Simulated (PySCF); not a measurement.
A species of formula C4H10FNSi has this rotational fingerprint, computed with CAM-B3LYP/def2-SVPD in PySCF (dipole) on a GFN2-xTB geometry, gas phase:

| Item | Value |
| --- | --- |
| Rotational constants | A = 3206, B = 1723, C = 1356 MHz |
| Dipole components | \|μa\| = 3.36 D, \|μb\| = 0.32 D, \|μc\| = 0.01 D |
| Inertial defect | -78.27 u·Å² |
| κ | -0.60 |

Question: Which candidate fits, each taken in the one conformer that was computed?
A. `[CH3:1][N:2]([SiH2:3][F:4])[CH:5]1[CH2:6][CH2:7]1` with C1–N2–Si3–F4 -27°, C1–N2–C5–C6 -156°
B. `[CH3:1][C@@H:2]1[CH2:3][Si@@H:4]([CH2:5][F:6])[NH:7]1` with C3–Si4–C5–F6 -176°, C1–C2–C3–Si4 -107°, C2–C3–Si4–C5 -120°, C3–Si4–N7–C2 11°, C1–C2–N7–Si4 106°
C. `[CH2:1]=[C:2]([CH3:3])[Si@@H:4]([F:5])[NH:6][CH3:7]` with C1–C2–Si4–F5 132°, C2–Si4–N6–C7 57°
D. `[CH3:1][C@@H:2]1[CH2:3][CH2:4][Si@@H:5]([F:6])[NH:7]1` with C1–C2–C3–C4 -155°, C2–C3–C4–Si5 37°, C3–C4–Si5–F6 -141°, C4–Si5–N7–C2 8°
E. `[F:1][C@@H:2]([SiH3:3])[C@H:4]1[CH2:5][CH2:6][NH:7]1` with F1–C2–C4–C5 155°, C2–C4–C5–C6 122°, C4–C5–C6–N7 -11°, C5–C6–N7–C4 12°, C2–C4–N7–C6 -130°

Answer: E. It is F[C@@H]([SiH3])[C@H]1CCN1, an asymmetric top, point group C1. The candidates at the same level (rigid rotor, commonest isotopes):

```json
{"SMILES": "C[C@@H]1C[Si@@H](CF)N1", "A (MHz)": "6175", "B (MHz)": "1069", "C (MHz)": "1013", "μa (D)": "1.81", "μb (D)": "0.70", "μc (D)": "0.57", "Δ (u·Å²)": "-55.45", "point group": "C1", "rotor": "near-prolate asymmetric top"}
{"SMILES": "F[C@@H]([SiH3])[C@H]1CCN1", "A (MHz)": "3206", "B (MHz)": "1723", "C (MHz)": "1356", "μa (D)": "3.36", "μb (D)": "0.32", "μc (D)": "0.01", "Δ (u·Å²)": "-78.27", "point group": "C1", "rotor": "asymmetric top"}
{"SMILES": "C[C@@H]1CC[Si@@H](F)N1", "A (MHz)": "4303", "B (MHz)": "1499", "C (MHz)": "1230", "μa (D)": "2.24", "μb (D)": "0.29", "μc (D)": "0.46", "Δ (u·Å²)": "-43.77", "point group": "C1", "rotor": "asymmetric top"}
{"SMILES": "CN([SiH2]F)C1CC1", "A (MHz)": "4053", "B (MHz)": "1448", "C (MHz)": "1170", "μa (D)": "2.27", "μb (D)": "0.07", "μc (D)": "0.11", "Δ (u·Å²)": "-41.68", "point group": "C1", "rotor": "asymmetric top"}
{"SMILES": "C=C(C)[Si@@H](F)NC", "A (MHz)": "2360", "B (MHz)": "1720", "C (MHz)": "1324", "μa (D)": "0.36", "μb (D)": "2.09", "μc (D)": "0.29", "Δ (u·Å²)": "-126.42", "point group": "C1", "rotor": "asymmetric top"}
```

`CN([SiH2]F)C1CC1` has A 26 % too high; `C=C(C)[Si@@H](F)NC` has A 26 % too low; `C[C@@H]1CC[Si@@H](F)N1` has A 34 % too high; `C[C@@H]1C[Si@@H](CF)N1` has A 93 % too high. No structure here is proved a minimum.

Timing: 5 timed runs behind this (TDDFT CAM-B3LYP/def2-SVPD; inputs of 17 atoms) took 56 s to 2.4 min of wall time each (median 2.1 min), on one thread of Arm Neoverse V1 or Intel Xeon at 2.5 GHz. The hosts were shared with other jobs, which can slow a run.
